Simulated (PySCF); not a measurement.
What does the PBE0-D3(BJ)/def2-SVP structure of InChI=1S/C4H14GeSi2/c5-7-6-4-2-1-3-4/h4H,1-3,6-7H2,5H3 look like in three dimensions?

```xyz
21
C4H14GeSi2 angstrom
Ge     3.5324    1.3342    0.8659
Si     2.9240   -0.8756    0.2070
Si     0.7485   -0.9379   -0.6678
C     -0.4676   -0.1380    0.5358
C     -0.4123    1.4143    0.5503
C     -1.6717    1.4396   -0.3361
C     -1.9262   -0.0379    0.0147
H      3.3283    2.3240   -0.2981
H      5.0090    1.4006    1.3015
H      2.6604    1.8016    2.0475
H      3.0059   -1.7589    1.4155
H      3.9216   -1.3714   -0.7939
H      0.7325   -0.1887   -1.9670
H      0.3582   -2.3572   -0.9493
H     -0.3505   -0.6239    1.5188
H     -0.5967    1.8192    1.5573
H      0.4896    1.9067    0.1513
H     -1.4224    1.5736   -1.3994
H     -2.4576    2.1635   -0.0751
H     -2.2305   -0.7088   -0.8047
H     -2.6548   -0.1531    0.8323
```

Orientation and origin are arbitrary. Atoms count from 1 in this order. Si2 (SiH2 silicon) is tetrahedral (angles from 107.9° to 111.4°). Ge1 (germanium bonded to Si and 3 H) is tetrahedral (angles from 108.0° to 111.3°). Of the pairs four or more bonds apart, Si3···H18 is among the closest relative to their van der Waals radii: 3.40 Å, 103 % of the sum of Bondi's values. Si3 (SiH2 silicon) is tetrahedral (angles from 107.9° to 110.7°).

Bonds between heavy atoms (Å): Ge1–Si2 2.385, Si2–Si3 2.346, Si3–C4 1.889, C4–C5 1.553, C5–C6 1.540, C6–C7 1.540, C4–C7 1.552.

The calculation used PBE0-D3(BJ)/def2-SVP geometry optimisation, gas phase (PySCF 2.14.0).

Point group: C1 (no symmetry element, even within 0.4 Å). PBE0-D3(BJ)/def2-SVP frequencies: not computed here. The numbers are those of one conformer (Ge1–Si2–Si3–C4 -53°, Si2–Si3–C4–C5 76°, Si3–C4–C5–C6 101°, C4–C5–C6–C7 16°, C5–C6–C7–C4 -16°, Si3–C4–C7–C6 -100°).

Cost: the PBE0-D3(BJ)/def2-SVP geometry optimisation behind this (21 atoms in its input) took 7.1 min on one thread of Arm Neoverse N1, with a peak memory of 0.99 GiB. The host was shared, so the time is rough.
